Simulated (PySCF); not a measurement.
**Calculated properties of dichloromethylborane, `CB(Cl)Cl`**

Dichloromethylborane, CH3BCl2.
Bonds: C1–B2, B2–Cl3, B2–Cl4. Hydrogens: H5, H6, H7 on C1.

Some functional groups and rings: three-coordinate boron.

**PBE0-D3(BJ)/def2-SVP geometry optimisation, gas phase (PySCF)**

* Rotational constants A, B, C: 6.005, 3.146, 2.091 GHz

**wB97X-D/def2-SVPD ground state, ΔSCF and vertical TDDFT (core frozen in the response) (PySCF)**

- Dipole moment: 1.55 D
- HOMO energy: -10.91 eV
- LUMO energy: 0.51 eV
- HOMO–LUMO gap: 11.42 eV
- Lowest singlet excitation: 6.23 eV (199 nm, f = 0.000)
- Strongest line among the 10 lowest singlet transitions: S7 at 8.63 eV (144 nm, f = 0.154)
- Lowest triplet excitation (Tamm–Dancoff): 6.00 eV
- Static isotropic polarisability: 53.7 au
- Vertical ionisation energy: 11.55 eV
- Electronic spatial extent ⟨r²⟩ about the centre of nuclear charge: 544 bohr²

**PBE0/pcSseg-1 ground state and GIAO shieldings, non-relativistic (PySCF)**

- Lowest Hirshfeld atomic charge: -0.20 e on C1
- Highest Hirshfeld atomic charge: +0.19 e on B2
- 13C chemical shifts (computed TMS as zero) by class: 15.9 (C1) ppm
- 1H chemical shifts (computed TMS as zero) by class: 1.20 (H5/H6/H7) ppm
- Isotropic shieldings of nuclei other than C and H, by class: 35 (B2), 658 (Cl3/Cl4) ppm
- Mayer bond orders between heavy atoms: C1–B2 1.07, B2–Cl3 1.17, B2–Cl4 1.16

Monoisotopic mass from the formula: 95.9705 u.

In wavenumbers S1 is 50300 cm⁻¹ (1 eV = 8065.54 cm⁻¹). The ΔSCF ionisation energy exceeds −ε(HOMO) by 0.64 eV with wB97X-D. The principal polarisabilities are 42.2, 56.3 and 62.6 au; their mean is the isotropic value. The dipole equals about 5.2 × 10⁻³⁰ C·m (1 D = 3.33564 × 10⁻³⁰ C·m). The polarisability is 7.96 Å³ as a volume (1 au = 0.148185 Å³), or 1.12 au for each of the 48 electrons. With B = h/(8π²I), that is 505.379 GHz u Å² over I, the principal moments of inertia are 84.2, 160.6 and 241.7 u Å² (most abundant isotopes); the inertial defect Ic − Ia − Ib is -3.1 u Å² (zero for a rigid planar frame, negative otherwise). The rotational constants make it an asymmetric top with κ = (2B − A − C)/(A − C) = -0.46, nearer the prolate limit (−1).

 NMR classes are plain means over equivalent atoms (diastereotopic ones count apart unless rotation or inversion swaps them), as if these changed places fast; in this geometry the members of some classes differ.

Wall times with 7 atoms in the input: PBE0/pcSseg-1 NMR shielding, 4.1 s; PBE0-D3(BJ)/def2-SVP geometry optimisation, 6.7 s; TDDFT wB97X-D/def2-SVPD, 22 s. They ran on one thread (processor not recorded). The times give a sense of scale, and aren't a controlled comparison.
